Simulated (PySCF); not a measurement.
**SMILES C#C/C=C/S(=O)(=O)CC#C, C7H6O2S**

Molfile (atoms numbered from 1):
```
C7H6O2S
     RDKit          3D

 16 15  0  0  0  0  0  0  0  0999 V2000
    2.9875    0.6157    2.3458 C   0  0  0  0  0  0  0  0  0  0  0  0
    2.2220    0.2016    1.5171 C   0  0  0  0  0  0  0  0  0  0  0  0
    1.3227   -0.3037    0.5615 C   0  0  0  0  0  0  0  0  0  0  0  0
    0.8740    0.3674   -0.4907 C   0  0  0  0  0  0  0  0  0  0  0  0
   -0.2674   -0.4473   -1.5982 S   0  0  0  0  0  6  0  0  0  0  0  0
   -0.4233   -1.8121   -1.1788 O   0  0  0  0  0  0  0  0  0  0  0  0
    0.1343   -0.1935   -2.9558 O   0  0  0  0  0  0  0  0  0  0  0  0
   -1.8551    0.4457   -1.3181 C   0  0  0  0  0  0  0  0  0  0  0  0
   -2.0328    0.6054    0.0925 C   0  0  0  0  0  0  0  0  0  0  0  0
   -2.1196    0.7192    1.2815 C   0  0  0  0  0  0  0  0  0  0  0  0
    3.6578    0.9758    3.0687 H   0  0  0  0  0  0  0  0  0  0  0  0
    0.9777   -1.3209    0.7042 H   0  0  0  0  0  0  0  0  0  0  0  0
    1.1475    1.3718   -0.7585 H   0  0  0  0  0  0  0  0  0  0  0  0
   -1.7716    1.3964   -1.8397 H   0  0  0  0  0  0  0  0  0  0  0  0
   -2.6353   -0.1691   -1.7625 H   0  0  0  0  0  0  0  0  0  0  0  0
   -2.2261    0.8241    2.3196 H   0  0  0  0  0  0  0  0  0  0  0  0
  1  2  3  0
  2  3  1  0
  3  4  2  0
  4  5  1  0
  5  6  2  0
  5  7  2  0
  5  8  1  0
  8  9  1  0
  9 10  3  0
  1 11  1  0
  3 12  1  0
  4 13  1  0
  8 14  1  0
  8 15  1  0
 10 16  1  0
M  END
```

Method used: GIAO KT3/pcSseg-1 magnetisability, rotational g tensor and spin-rotation constants, non-relativistic, gas phase (PySCF). Geometry: GFN2-xTB.

Task: Give the nuclear spin-rotation constants along the inertial axes (H = +C I·J) beside the isotropic shieldings.

Result: Rotational constants 1.6662, 0.8469, 0.6450 GHz. A star marks the isotopologue with that one atom substituted, in its own axes.
```
atom  isotope  Caa (kHz)  Cbb (kHz)  Ccc (kHz)  mean (kHz)  σ (ppm)
 H11       1H      0.067     -0.096     -0.071      -0.033     28.2
 H12       1H     -0.135     -0.099      0.054      -0.059     25.1
 H13       1H     -0.148     -0.112      0.064      -0.065     25.4
 H14       1H     -0.170     -0.094      0.029      -0.078     28.0
 H15       1H      0.034     -0.090     -0.053      -0.036     27.9
 H16       1H     -0.094     -0.035     -0.071      -0.067     29.7
  C1     13C*      0.269      0.255      0.190       0.238     94.0
  C2     13C*      0.036      0.289      0.217       0.181    108.0
  C3     13C*      0.669      0.111      0.239       0.340     64.1
  C4     13C*      0.658      0.170      0.248       0.359     48.0
  S5     33S*      0.715      0.322      0.213       0.417    235.3
  O6     17O*     -0.364     -0.147     -0.172      -0.228    130.1
  C8     13C*      0.358      0.139      0.135       0.211    132.4
  C9     13C*      0.310      0.147      0.203       0.220    114.2
 C10     13C*      0.343      0.162      0.193       0.233    109.1
```
For the geometry as given, no vibrational averaging.

Timing: the PySCF run behind this (16 atoms in its input) needed 1.9 min on one thread of Arm Neoverse N1, with a peak memory of 0.72 GiB. The host was shared with other jobs, which can slow a run.
